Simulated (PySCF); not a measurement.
Compound: CH6B2O.
Numbering: `[BH2:1][CH2:2][O:3][BH2:4]` (hydrogens: H5, H6 on B1; H7, H8 on C2; H9, H10 on B4)

Method: PBE0-D3(BJ)/def2-SVP geometry optimisation, gas phase (PySCF 2.14.0); density fitting, grid level 1; the optimiser is geomeTRIC in internal coordinates, started from a GFN2-xTB structure with every atom displaced at random (about 0.01 Å).

Geometry at step 1:
```
atom  x, y, z in Å
B1      1.7170    0.1413    0.2348
C2      0.3907   -0.0658   -0.5464
O3     -0.7210    0.6482   -0.0577
B4     -1.8445    0.0794    0.4502
H5      2.7172   -0.4120   -0.1855
H6      1.7489    0.7570    1.2720
H7      0.5812    0.2799   -1.5828
H8      0.1552   -1.1495   -0.6686
H9     -2.6966    0.8239    0.8640
H10    -1.9531   -1.1265    0.4720
```

Question: Give the atomic forces at this geometry.

Answer: 
| atom | Fx (eV/Å) | Fy (eV/Å) | Fz (eV/Å) |
| --- | --- | --- | --- |
| B1 | 0.124 | -0.495 | 0.161 |
| C2 | -0.153 | 0.004 | -0.246 |
| O3 | -0.863 | -0.195 | 0.455 |
| B4 | 0.833 | 0.326 | -0.372 |
| H5 | -0.146 | 0.176 | 0.019 |
| H6 | 0.053 | 0.121 | -0.071 |
| H7 | 0.036 | -0.012 | -0.065 |
| H8 | 0.150 | 0.129 | 0.122 |
| H9 | -0.034 | 0.060 | 0.000 |
| H10 | -0.001 | -0.113 | -0.002 |

The largest, 1.00 eV/Å, acts on O3 (B4 within 3 % of it); the rms over all components is 0.286 eV/Å. The forces sum to zero within rounding, as they must for an isolated molecule in no field.

Question: Give the force on O3 in Eh/bohr and in nN.

Answer: 0.995 eV/Å ÷ 51.422 = 0.01935 Eh/bohr, and 0.995 eV/Å × 1.602 = 1.59 nN.

Question: How far is this geometry from the end of the optimisation?

Answer: 0.026 eV above it, and 0.036 Å rms away after alignment. The bonds farthest from their final lengths, with half the difference of the two atoms' forces along the bond (positive lengthens):

| bond | now (Å) | final (Å) | force along bond (eV/Å) |
| --- | --- | --- | --- |
| O3–B4 | 1.358 | 1.338 | -0.97 |
| B1–H5 | 1.218 | 1.209 | -0.24 |
| B4–H10 | 1.211 | 1.217 | +0.26 |
| C2–H8 | 1.116 | 1.111 | -0.11 |
| C2–O3 | 1.409 | 1.413 | +0.35 |
| B4–H9 | 1.205 | 1.208 | +0.29 |

The angle farthest from its final value is B1–C2–H8, 111.4° against 108.3°.

What follows is the cost of the whole optimisation. The run took 13 s on one thread of an Arm Neoverse V1, shared host with 32 logical CPUs at a one-minute load of 25, and the process peaked at 0.35 GiB of memory.
